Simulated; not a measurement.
Db III, 103 electrons, occupied as [Rn] 5f14 7s2 6d(up 1, down 0) (not the ground configuration). Calculated with a radial shooting solver on a logarithmic mesh with Libxc functionals: scalar-relativistic Kohn-Sham, PBE, spin-polarised, spherical densities, finite nucleus; Fermi nuclear charge, rms radius 5.96 fm (estimated from 0.836 A^(1/3) + 0.57 fm).

Radial electron density D(r) = 4 pi r^2 rho(r):

r (bohr)  D(r) (e/bohr)   spin D(r)
0.001419          66.20  -0.0000167
0.001665          77.23  -0.0000197
0.001939          88.60  -0.0000231
0.002257          100.6  -0.0000271
0.002648          113.6  -0.0000323
0.003083          125.8  -0.0000385
0.003618          137.8  -0.0000473
0.004212          147.5  -0.0000590
0.004943          155.1  -0.0000765
0.005754          159.2   -0.000101
0.006753          159.6   -0.000138
0.007861          156.4   -0.000187
0.009152          150.5   -0.000253
0.01074           143.2   -0.000340
0.0125            137.9   -0.000426
0.01467           137.2   -0.000487
0.01708           143.7   -0.000450
0.02004           158.9   -0.000175
0.02334           178.9    0.000515
0.02738           200.2     0.00200
0.03188           213.3     0.00449
0.03711           213.8     0.00828
0.04355           200.5      0.0137
0.0507            182.3      0.0196
0.0595            170.6      0.0249
0.06927           176.0      0.0267
0.08129           195.7      0.0228
0.09463           211.3      0.0130
0.111             205.5  -0.0000659
0.1293            178.1    -0.00737
0.1505            149.1    -0.00212
0.1766            140.6      0.0171
0.2056            153.3      0.0360
0.2413            161.6      0.0376
0.2809            143.3      0.0181
0.3296            103.8   -0.000608
0.3837            72.43      0.0135
0.4503            60.76      0.0607
0.5243            61.55      0.0912
0.6103            59.60      0.0647
0.7162            50.01    -0.00611
0.8338            38.37     -0.0365
0.9785            28.01      0.0443
1.139             20.42       0.226
1.337             13.90       0.447
1.556             8.928       0.591
1.826             5.261       0.617
2.126             3.199       0.532
2.475             2.040       0.388
2.904             1.268       0.230
3.381            0.7232       0.113
3.968            0.3263      0.0418
4.619            0.1196      0.0123
5.421           0.03028     0.00238
6.311          0.005739    0.000325
7.405         0.0006486   0.0000224

D(r) has 5 maxima, at r = 0.00633, 0.0345, 0.0993, 0.236, 0.546 bohr, and minima at 0.0138, 0.0614, 0.171, 0.465 bohr, inside which lie 1.79, 10.66, 30.32, 63.04 electrons.

Cost: the calculation behind this needed 0.48 s of wall time on one thread (processor not recorded).
